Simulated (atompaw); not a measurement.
## How hard is this fluorine PAW (atompaw) potential?

F (Z = 9), PAW, made with atompaw 4.2.0.5 (PBE, scalar-relativistic). Core [He], reference 2s2 2p4.75 (charge +0.25). Waves: 2s (bound): rc 1.10 bohr; 2s channel at 0.15 Ry: rc 1.10 bohr; 2p (bound): rc 1.10 bohr; 2p channel at 0.05 Ry: rc 1.10 bohr. Local part: troulliermartins scheme with l = 2 at 1 Ry, radius 0.75 bohr. Core correction: smooth core density matched at 1.00 bohr. Augmentation charge: sinc compensation charge, radius 0.90 bohr; PAW radius 1.10 bohr; waves and projectors: custom polynom gramschmidtortho.

The pseudo-atom Hamiltonian at the reference potential is diagonalised in spherical Bessel functions j_l(qr) that vanish at 20 bohr, with q² up to the cutoff. All-electron valence levels (Ry): 2s -2.4942, 2p -1.1058.

Question: How do the lowest levels (Ry) of each channel move with the cutoff, and are there ghosts?

Answer:

| cutoff (Ry) | s #1 | p #1 | p #2 | d #1 | f #1 | f #2 | Σ f·Δε (mRy) |
| --- | --- | --- | --- | --- | --- | --- | --- |
| 8 | -2.2578 | -0.1945 | 0.0066 | 0.0380 | 0.0828 | 0.2190 | 4801.5 |
| 12 | -2.4157 | -0.3302 | 0.0001 | 0.0380 | 0.0828 | 0.2190 | 3841.2 |
| 18 | -2.4804 | -0.5822 | -0.0064 | 0.0380 | 0.0828 | 0.2190 | 2514.8 |
| 25 | -2.4919 | -0.8511 | -0.0109 | 0.0380 | 0.0828 | 0.2190 | 1214.2 |
| 35 | -2.4941 | -1.0440 | -0.0135 | 0.0380 | 0.0828 | 0.2190 | 293.8 |
| 40 | -2.4941 | -1.0726 | -0.0139 | 0.0380 | 0.0828 | 0.2190 | 157.9 |
| 50 | -2.4942 | -1.1009 | -0.0142 | 0.0380 | 0.0828 | 0.2190 | 23.2 |
| 60 | -2.4942 | -1.1048 | -0.0143 | 0.0380 | 0.0828 | 0.2190 | 5.0 |
| 80 | -2.4942 | -1.1051 | -0.0143 | 0.0380 | 0.0828 | 0.2190 | 3.2 |
| 100 | -2.4942 | -1.1056 | -0.0143 | 0.0380 | 0.0828 | 0.2190 | 1.0 |
| 120 | -2.4942 | -1.1058 | -0.0143 | 0.0380 | 0.0828 | 0.2190 | 0.2 |
| 400 | -2.4942 | -1.1058 | -0.0143 | 0.0380 | 0.0828 | 0.2190 | 0.0 |

Result: no extra level below or beside the all-electron valence levels (s, p, d, f tested); 10 mRy is reached at 55 Ry and 1 mRy at 100 Ry.

The atompaw run behind this took 0.76 s on one thread (processor not recorded).
